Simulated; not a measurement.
`F[CH2][GaH][SH]` and `[SiH3][CH2][GaH][SH]` differ in one atom or group.

PBE0-D4/def2-TZVP geometries, multiplicity 1. Each molecule was computed in one conformer, which needn't be the lowest.

Scalar relativity is left out up to krypton.

```json
{"property": "LUMO energy (B3LYP/def2-TZVPP) / eV", "`F[CH2][GaH][SH]`": "-1.57"}
{"property": "HOMO energy (ωB97M-V/def2-TZVPP) / eV", "`F[CH2][GaH][SH]`": "-9.86"}
{"property": "LUMO energy (ωB97M-V/def2-TZVPP) / eV", "`F[CH2][GaH][SH]`": "0.39"}
{"property": "size of the dipole moment (ωB97M-V/def2-TZVPP) / D", "`F[CH2][GaH][SH]`": "2.15"}
{"property": "HOMO energy (B3LYP/def2-TZVPP) / eV", "`F[CH2][GaH][SH]`": "-7.43"}
{"property": "HOMO–LUMO gap (ωB97M-V/def2-TZVPP) / eV", "`F[CH2][GaH][SH]`": "10.25"}
```

Q: Give the same properties after the change, and the shifts. (An estimate is asked.)

A: The calculation gave: 
| property | `[SiH3][CH2][GaH][SH]` | shift |
| --- | --- | --- |
| LUMO energy (B3LYP/def2-TZVPP) / eV | -1.49 | 0.08 |
| HOMO energy (ωB97M-V/def2-TZVPP) / eV | -9.78 | 0.08 |
| LUMO energy (ωB97M-V/def2-TZVPP) / eV | 0.44 | 0.05 |
| size of the dipole moment (ωB97M-V/def2-TZVPP) / D | 1.82 | -0.33 |
| HOMO energy (B3LYP/def2-TZVPP) / eV | -7.35 | 0.08 |
| HOMO–LUMO gap (ωB97M-V/def2-TZVPP) / eV | 10.22 | -0.03 |

Dipoles are sizes alone; their direction can turn.

B3LYP here is the variant with VWN-RPA as its local correlation; programs differ in this.

Positive LUMOs are unbound, so they and the gaps depend on the basis.

Wall times of runs on species here (8 to 11 atoms): PBE0-D4/def2-TZVPP single point (2 runs), 0.95 to 3.6 s each; wB97M-V/def2-TZVPP single point (2 runs), 3 to 13 s each; PBE0-D4/def2-TZVP relaxation (2 runs), 7.5 to 29 s each. They ran on 4 threads of AMD EPYC 9B45 or Arm Neoverse V2. The hosts were shared, and the program was a development build.
